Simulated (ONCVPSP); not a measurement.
**Pseudopotential generation for erbium (Er): ONCV, PBE, non-relativistic.**

```json
{"Element": "Er", "Generator": "ONCVPSP 4.0.1", "Type": "optimised norm-conserving Vanderbilt (ONCV)", "Functional": "PBE", "Relativity": "non-relativistic", "Frozen core": "[Kr] 4d10", "Valence charge": "22", "Reference configuration": "4f12 5s2 5p6 6s2", "Partial waves": "5s+6s: rc 2.15 bohr, ncon 5, nbas 8, qcut 6.7 1/bohr, 2 projectors; 5p: rc 2.30 bohr, ncon 3, nbas 7, qcut 6.6 1/bohr, 1 projector; d scattering state at 0.23 Ha: rc 2.05 bohr, ncon 5, nbas 10, qcut 5.3 1/bohr, 2 projectors, debl 0.6 Ha; 4f: rc 0.95 bohr, ncon 5, nbas 10, qcut 15.1 1/bohr, 2 projectors, debl 3.2 Ha", "Local potential": "polynomial inside 0.80 bohr (lpopt 5, dvloc0 1 Ha)", "Core correction": "Teter function, fcfact 1.5, rcfact 1.35"}
```

In the d channel the program set the typed energies aside and used 0.050, 0.650 Ha.

All-electron outer shells of the reference configuration (PBE, non-relativistic, ld1.x):

| shell | level (eV) | outermost node (bohr) | outermost maximum (bohr) |
| --- | --- | --- | --- |
| 5s | -43.85 | 0.65 | 1.21 |
| 5p | -25.30 | 0.67 | 1.32 |
| 4f | -7.34 | – | 0.50 |
| 6s | -3.55 | 1.65 | 3.69 |

**Question.** Estimate the cutoffs (Ha) at which the residual kinetic energy of the hardest occupied pseudo-wave falls to 1 and 0.1 mHa per electron.

**Answer.** 326 Ha and 469 Ha.

**Question.** Does the potential have ghost states?

**Answer.** Ghosts flagged at negative energy: s at -465.1 eV, p at -122.2 eV; GHOST(+) flagged for d at 166.2 eV. A true bound ghost makes a file unfit for plane-wave use.

**Question.** Which valence shell sets the plane-wave cutoff?

**Answer.** 4f: 326 Ha for 1 mHa per electron, against 16 Ha for 5s.

Tests left out (the all-electron energies of this program are off by 10 to 40 meV for near-neutral 4f atoms).

Cost: the ONCVPSP run behind this took 6.8 s of wall time on one thread (processor not recorded).
